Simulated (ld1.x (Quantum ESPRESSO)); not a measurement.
## Fr: excitation energies, all-electron against TM

- Element: francium (Fr)
- Generator: ld1.x (Quantum ESPRESSO) 7.5
- Type: norm-conserving Troullier–Martins (Kleinman–Bylander form)
- Functional: LDA (PZ)
- Relativity: non-relativistic
- Frozen core: [Rn]
- Valence charge: 1
- Reference configuration: 6d0 7s1 7p0
- Partial waves: 7p (bound, empty): rc 3.80 bohr; 6d (bound, empty): rc 4.20 bohr; 5f channel at 0.4 Ry: rc 4.15 bohr; 7s (bound): rc 4.20 bohr
- Local potential: the s channel
- Core correction: none

Energies are relative to the spin-unpolarised reference configuration 6d0 7s1 7p0; without spin polarisation the order of configurations can differ from experiment. Spin-polarised rows fill each open shell by Hund’s rule, majority spin first.

(1) Give the all-electron excitation energy and the error of the potential for: 6d0 7s0.5 7p0; 6d0 7s0 7p1; 6d1 7s0 7p0; 6d0.5 7s0.5 7p0; 6d0 7s1 7p0 (spin-polarised); 6d0 7s0.5 7p0 (spin-polarised).

Levels in the configuration 6d1 7s0 7p0:

| level | all-electron (eV) | pseudo (eV) |
| --- | --- | --- |
| 6d | -0.652 | -0.671 |

Note: ghost state, extra bound levels that the all-electron valence spectrum of the same l lacks: p at -12.4 eV. A true bound ghost makes a file unfit for plane-wave use.

Results:

(1)

```json
{"valence configuration": "6d0 7s0.5 7p0", "charge": "+0.5", "ΔE all-electron (eV)": "1.444", "error AE − PS (meV)": "+17"}
{"valence configuration": "6d0 7s0 7p1", "charge": "0", "ΔE all-electron (eV)": "1.252", "error AE − PS (meV)": "+84"}
{"valence configuration": "6d1 7s0 7p0", "charge": "0", "ΔE all-electron (eV)": "1.200", "error AE − PS (meV)": "+143"}
{"valence configuration": "6d0.5 7s0.5 7p0", "charge": "0", "ΔE all-electron (eV)": "0.594", "error AE − PS (meV)": "+49"}
{"valence configuration": "6d0 7s1 7p0 (spin-polarised)", "charge": "0", "ΔE all-electron (eV)": "-0.098", "error AE − PS (meV)": "+38"}
{"valence configuration": "6d0 7s0.5 7p0 (spin-polarised)", "charge": "+0.5", "ΔE all-electron (eV)": "1.411", "error AE − PS (meV)": "+36"}
```

The run behind this took 1.6 s of wall time on one thread (processor not recorded).
